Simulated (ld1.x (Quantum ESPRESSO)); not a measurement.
**Building the TM potential for Am (PBEsol, fully relativistic).**

* Element: americium
* Generator: ld1.x (Quantum ESPRESSO) 7.5
* Type: norm-conserving Troullier–Martins (Kleinman–Bylander form)
* Functional: PBEsol
* Relativity: fully relativistic
* Frozen core: [Xe] 4f14 5d10
* Valence charge: 17
* Reference configuration: 5f7 6s2 6p6 6d0 7s2 7p0
* Partial waves: 6p (bound): rc 2.65 bohr; 6d (bound, empty): rc 3.25 bohr; 5f (bound): rc 1.25 bohr; 6s (bound): rc 1.55 bohr
* Local potential: the s channel
* Core correction: Bessel-smoothed model core inside 0.65 bohr

Open shells are filled in proportion to 2j + 1 (rel_dist='average').

Occupied shells without a wave of their own: 7s. They enter only through the test configuration that unscreens the potential, and ld1.x also counts them in the model core charge.

**Question.** Does the generator finish with these settings?

**Answer.** Yes, a potential is produced.

**Question.** Tests: 5f7 6s2 6p6 6d0 7s1 7p0; 5f7 6s2 6p6 6d0 7s0 7p0; 5f6 6s2 6p6 6d0 7s0 7p0; 5f7 6s1 6p6 6d0 7s2 7p0; 5f7 6s2 6p6 6d0 7s0 7p1; 5f7 6s2 6p6 6d0 7s1 7p1; 5f8 6s2 6p6 6d0 7s0 7p0. Which has the largest error in its energy relative to the reference configuration, and how large is it?

**Answer.** 5f6 6s2 6p6 6d0 7s0 7p0, with -1247 meV (all-electron minus pseudo) on +40.72 eV.

An occupied level of the Bessel-basis test differs from the generator's by 0.81 Ry, so cutoffs and ghosts were not judged. ld1.x takes every shell without a wave as core, so the model core holds the 7s electrons as well and exchange and correlation see them twice. This cancels in the reference configuration, but the file is broken for other ones, and its errors say nothing about a proper core correction.

Time and hardware: the run behind this needed 6.5 s of wall time on one thread (processor not recorded).
